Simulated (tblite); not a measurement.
Species: C7H15FSi.
Structure used (GFN2-xTB), in Å, numbered top down from 1:
```xyz
24
C7H15FSi angstrom
C     -2.9406    0.4785    0.4349
C     -1.8569   -0.5857    0.5758
C     -0.5186   -0.2067   -0.0750
C      0.3910   -1.4394   -0.1336
C      1.6020   -1.2481   -1.0490
Si     2.6626    0.2176   -0.4795
C      1.3432    1.5412   -0.0472
F      0.9035    2.1271   -1.2356
C      0.1428    0.9502    0.6810
H     -3.0352    0.7890   -0.6033
H     -2.7225    1.3571    1.0365
H     -3.8989    0.0805    0.7621
H     -1.6917   -0.8019    1.6342
H     -2.2192   -1.5036    0.1061
H     -0.7190    0.1260   -1.0997
H     -0.1939   -2.2895   -0.4973
H      0.7268   -1.6855    0.8776
H      1.2471   -1.0766   -2.0674
H      2.1844   -2.1700   -1.0744
H      3.3963   -0.0947    0.7536
H      3.5475    0.7298   -1.5242
H      1.7514    2.3739    0.5379
H     -0.5921    1.7437    0.8316
H      0.4782    0.6069    1.6625
```

Level: GFN2-xTB in tblite, geometry and Hessian alike; calculated harmonic values, unscaled, isolated species. Errors from tens to a few hundred cm⁻¹ against measured bands are possible. Modes of hydrogen on silicon can be 10 to 20 % off. One conformer, not necessarily the lowest.

Harmonic wavenumbers (cm⁻¹): 52.1, 77.6, 105.2, 174.5, 200.4, 231.9, 245.8, 302.8, 315.7, 395.0, 425.5, 451.1, 497.7, 564.3, 589.9, 635.5, 683.2, 735.4, 757.8, 794.1, 807.5, 872.0, 885.0, 939.5, 969.1, 1007.7, 1029.7, 1066.2, 1080.6, 1097.3, 1119.1, 1135.8, 1155.1, 1197.2, 1210.3, 1233.4, 1267.8, 1288.6, 1291.5, 1302.1, 1323.6, 1350.5, 1365.7, 1370.4, 1419.5, 1467.2, 1474.6, 1492.6, 1502.2, 1503.4, 1513.2, 2229.5, 2285.0, 2902.5, 2933.2, 2942.1, 2960.3, 2961.0, 2968.3, 2971.2, 2976.9, 2982.7, 2985.7, 3029.3, 3033.8, 3042.8.

A = 2091, B = 942.6, C = 739.7 MHz; mass 146.093 u (most abundant isotopes); point group C1, symmetry number 1.

Question: What is the zero-point energy?

Answer: ½Σν̃ = 44589 cm⁻¹ = 127.49 kcal/mol.

Question: Entropy at 298.15 K, 1 bar (ideal gas, RRHO, classical rotation)?

Answer: Translation 40.87, rotation 29.78, vibration 30.33: S = 101.0 cal/(mol K).

Question: And Cp and H(298.15 K) − H(0)?

Answer: Cp = 43.25 cal/(mol K), of which vibrations give 35.30 (their classical limit is 66 R = 131.2); H(298.15 K) − H(0) = 7.36 kcal/mol without the zero-point energy, 4.99 from vibrations.

Question: How do the functions run with temperature in this model?

Answer: 
| T (K) | S (cal/(mol K)) | Cp (cal/(mol K)) | H − H(0) (kcal/mol) | G − H(0) (kcal/mol) | ln q(vib) |
| --- | --- | --- | --- | --- | --- |
| 150 | 78.6 | 24.6 | 2.36 | -9.42 | 2.79 |
| 250 | 93.9 | 36.9 | 5.43 | -18.06 | 5.50 |
| 400 | 115.6 | 56.4 | 12.44 | -33.78 | 9.77 |
| 600 | 142.6 | 77.4 | 25.94 | -59.64 | 15.67 |
| 900 | 178.2 | 97.7 | 52.46 | -107.93 | 24.37 |

q(vib) and H(0) count from the zero-point level.

Question: Which modes carry the vibrational entropy at 298.15 K?

Answer: 52.1 cm⁻¹: 4.74; 77.6 cm⁻¹: 3.95; 105.2 cm⁻¹: 3.36; 174.5 cm⁻¹: 2.39; 200.4 cm⁻¹: 2.13; 231.9 cm⁻¹: 1.86 cal/(mol K); the other 60 give 11.91 together.

Question: Blend soft modes into free rotors: weight 1/[1 + (100 cm⁻¹/ν̃)⁴] for the oscillator and the rest for a rotor with moment μB/(μ + B), μ = h/(8π²ν), B = 10⁻⁴⁴ kg m². What vibrational entropy results?

Answer: 28.34 cal/(mol K) in place of 30.33, which changes −T·S at 298.15 K by +0.59 kcal/mol.

Question: What must be added to the electronic energy to get the Gibbs energy at 298.15 K and 1 bar?

Answer: ZPE + [H(298.15 K) − H(0)] − T·S = 127.49 + 7.36 − 30.11 = 104.74 kcal/mol.

Hindered rotation and anharmonicity are outside this model. Other conformers, if any are populated, would add a mixing term that is left out. The structure is chiral; the term R ln 2 for an equal mix with its mirror image is left out.

The GFN2-xTB harmonic vibrations run behind this (24 atoms in its input) took 1 s on one thread of Intel Xeon Platinum 8581C. The host was shared, so the time is rough.
